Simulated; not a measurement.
A set of 12 reactions (redistribution), with CCSD(T)/CBS values in kJ/mol:

```csv
reaction,ΔE
`FB(Br)Br` + `[NH2][Al]([SH])[SH]` → `NB(Br)Br` + `[F][Al]([SH])[SH]`,-93.2
`[CH3][SnH]([CH3])[SiH3]` + `[OH][SbH][OH]` → `[CH3][SnH]([CH3])[OH]` + `[OH][SbH][SiH3]`,-0.5
`C[O][In]([CH3])[O]C` + `[SH][Sn]([SH])([Cl])[Cl]` → `C[O][In]([CH3])[SH]` + `C[O][Sn]([SH])([Cl])[Cl]`,-29.6
`[F][Ti]([F])([Cl])[Br]` + `[OH][Al]([OH])[SeH]` → `[F][Ti]([F])([Cl])[SeH]` + `[OH][Al]([OH])[Br]`,0.5
`[F][GeH2][O]C(F)(F)F` + `BO[SiH3]` → `B[O][GeH2][F]` + `FC(F)(F)O[SiH3]`,0.3
`[SiH3][SnH3]` + `[NH2][GeH]1[BH][O]1` → `N[SiH2][SnH3]` + `[BH]1[O][GeH2]1`,-14.9
`CC[Si](O)(O)OC` + `[SiH3]O[SiH2][SiH3]` → `CO[Si](O)(O)O[SiH3]` + `CC[SiH2][SiH3]`,-31.9
`C=C[SiH]1CN1` + `CC1[SiH2]B1F` → `C[SiH]1CN1` + `C=CC1[SiH2]B1F`,-21.2
`C1O[SiH2]O1` + `OC[BH][AlH2]` → `O[SiH]1OCO1` + `C[BH][AlH2]`,-237.2
`O[Si](F)(F)F` + `CBNC` → `CN[Si](F)(F)F` + `CBO`,43.6
`[OH][GeH2][I]` + `FCN[SiH2][SiH3]` → `[OH][GeH2][NH]CF` + `[SiH3][SiH2]I`,13.8
`FC(F)(F)C1=CC(C(F)(F)F)=[O+][Zn-]([Cl])[O]1` + `CC(C)[O][Al]([CH3])[F]` → `CC(C)[O][Zn][Cl]` + `[CH3][Al-]1([F])[O]C(C(F)(F)F)=CC(C(F)(F)F)=[O+]1`,-20.0
```

Calculated with an electronic-structure code (gas phase, PBE0-D4/def2-TZVP geometries, no zero-point term in ΔE). CCSD(T)/CBS adds triple-zeta CCSD(T) − MP2 to the extrapolated MP2 energy (def2 sets, frozen cores). This one scheme is used for every species. DFT in def2-TZVPP. B3LYP here is the variant with VWN-RPA as its local correlation; programs differ in this. Elements past krypton have def2 core potentials. For Br, Ge, I, In, Sb, Se, Sn, Ti outer-core shells are correlated without core-valence functions, which leaves a few kJ/mol of doubt a bond. Scalar relativity is left out up to krypton. One conformer a species, not always the lowest.

Give the mean, mean absolute and largest difference (level minus CCSD(T)/CBS, kJ/mol) for: B3LYP-D4, ωB97X-V, ωB97M-V, PBE0, B3LYP, HF/def2-TZVPP, MP2/def2-TZVPP, SCS-MP2/def2-TZVPP, CCSD/def2-TZVPP, CCSD(T)/def2-TZVPP, HF/def2-QZVPP, SCS-MP2/def2-QZVPP, HF/CBS(def2), CCSD/CBS(def2). (An estimate is asked.)

Computed: 
```tsv
level	mean	mean absolute	largest
B3LYP-D4	1.8	3.8	11.7
ωB97X-V	1.1	2.9	7.8
ωB97M-V	0.5	2.2	6.6
PBE0	1.0	2.9	8.5
B3LYP	2.0	3.4	12.1
HF/def2-TZVPP	1.5	5.8	17.4
MP2/def2-TZVPP	-1.2	2.1	-7.1
SCS-MP2/def2-TZVPP	0.1	1.0	3.1
CCSD/def2-TZVPP	0.3	1.3	-3.2
CCSD(T)/def2-TZVPP	0.3	1.3	3.2
HF/def2-QZVPP	1.6	5.8	17.2
SCS-MP2/def2-QZVPP	-0.1	0.8	-1.8
HF/CBS(def2)	1.7	5.8	17.2
CCSD/CBS(def2)	0.0	1.0	2.5
```

The largest T1 diagnostic in the set is 0.024, for `[F][Ti]([F])([Cl])[SeH]` (customary mark 0.02).

CCSD(T)/CBS is a level of theory with its own doubt, and the functionals carry their triple-zeta basis error, so these figures describe this set and don't rank the functionals.

Wall-clock times of runs on species here (4 to 20 atoms): PBE0-D4/def2-TZVPP single point (48 runs), 0.85 to 31 s each on 2 to 11 threads, plus one NVIDIA H100 GPU for 10 of the runs; wB97X-V/def2-TZVPP single point (48 runs), 1.9 to 39 s each on 2 to 11 threads, plus one NVIDIA H100 GPU for 10 of the runs; CCSD(T)/def2-QZVPP single point, 9.5 s on one NVIDIA H100 GPU, with 2 threads; wB97M-V/def2-TZVPP single point (48 runs), 2.7 to 25 s each on 2 to 11 threads, plus one NVIDIA H100 GPU for 10 of the runs; PBE0-D4/def2-TZVP relaxation (48 runs), 6 s to 3.1 min each on 2 to 11 threads, plus one NVIDIA H100 GPU for 11 of the runs; PBE0-D4/def2-TZVP vibrational analysis (37 runs), 14 s to 5.5 min each on 2 to 11 threads, plus one NVIDIA H100 GPU for 4 of the runs. They ran on various AMD EPYC, Arm Neoverse and Intel Xeon processors (where recorded). Some hosts and some GPUs were shared, and the program was a development build.
